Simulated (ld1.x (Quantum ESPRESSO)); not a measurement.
## carbon PAW: all-electron and pseudo phase curves

carbon, PAW, made with ld1.x (Quantum ESPRESSO) 7.5 (Wu–Cohen, scalar-relativistic). Core [He], reference 2s1.75 2p2.25. Waves: 2s (bound): rcut 0.60, rcutus 0.85 bohr; 2s channel at 0.9 Ry: rcut 0.60, rcutus 0.85 bohr; 2p (bound): rcut 1.30, rcutus 1.55 bohr; 2p channel at 0.1 Ry: rcut 1.30, rcutus 1.55 bohr; 3d channel at -0.15 Ry: rcut 1.05, rcutus 1.45 bohr; 3d channel at 0.6 Ry: rcut 1.05, rcutus 1.45 bohr. Local part: all-electron potential smoothed inside 0.65 bohr (lloc = -1). Core correction: Bessel-smoothed model core, default radius (core density twice the valence density). Augmentation charge: BG, radius 0.55 bohr.

The phase is arctan(r·u′/u) with u = r·R(r), unwrapped; energies in Ry, scanned from -3 to 5 Ry. A pole is an energy at which the radial function vanishes at the test radius. The pseudo phase is shifted by a multiple of π to meet the all-electron one at the reference energy, and phase errors are pseudo minus all-electron; the curves can meet again beyond the range given. Levels narrower than the energy grid can be missing from the lists of poles.

Problem. For each channel, where are the poles, and over which energies does the pseudopotential scatter like the atom?

Solution.

| channel | radius (bohr) | reference energy (Ry) | poles, all-electron | poles, pseudo | unbroken range about the reference energy with phases within 0.05 rad | phase error 1 Ry above the reference energy (rad) |
| --- | --- | --- | --- | --- | --- | --- |
| s | 1.69 | -1.01 | 1.27 | 1.27 | the whole range | +0.000 |
| p | 1.69 | -0.39 | 1.45 | 1.45 | below 4.5 | -0.000 |
| d | 1.69 | -0.15 | none | none | the whole range | -0.000 |

Note: ghost state, extra bound levels that the all-electron valence spectrum of the same l lacks: s at -103.4 eV (d not tested). A true bound ghost makes a file unfit for plane-wave use. Its overlap operator is not positive definite in a basis up to 400 Ry (lowest eigenvalue d -7.81), so the file is unfit for use: the generalised eigenproblem breaks down once the basis is large enough, and its test numbers describe a broken file.

Phases in the s channel:

```
E (Ry)  all-electron  pseudo
 -3.00         1.030   1.030
 -2.52         0.895   0.895
 -2.04         0.641   0.641
 -1.56         0.125   0.125
 -1.08        -0.602  -0.602
 -0.60        -1.073  -1.073
 -0.12        -1.305  -1.305
  0.36        -1.434  -1.434
  0.84        -1.517  -1.517
  1.32        -1.577  -1.577
  1.80        -1.624  -1.624
  2.28        -1.665  -1.665
  2.76        -1.702  -1.702
  3.24        -1.740  -1.740
  3.72        -1.779  -1.779
  4.20        -1.823  -1.823
  4.68        -1.875  -1.874
```

Timing: the run behind this took 1.1 s on one thread (processor not recorded).
